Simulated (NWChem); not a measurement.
```csv
,SMILES,formula,geometry optimised at
A,c1ncncn1,C3H3N3,PBE0/def2-SVP
B,C(F)(F)C,C2H4F2,PBE0/def2-SVP
C,[CH3][GeH3],CH6Ge,PBE0/def2-SVP
D,N#P,PN,PBE0/def2-SVP
```

Task: Rank by dipole moment, lowest first, as NWChem gives it at r2SCAN/def2-TZVPD.

Result: A (0.00 D), C (0.73 D), B (2.12 D), D (2.75 D)
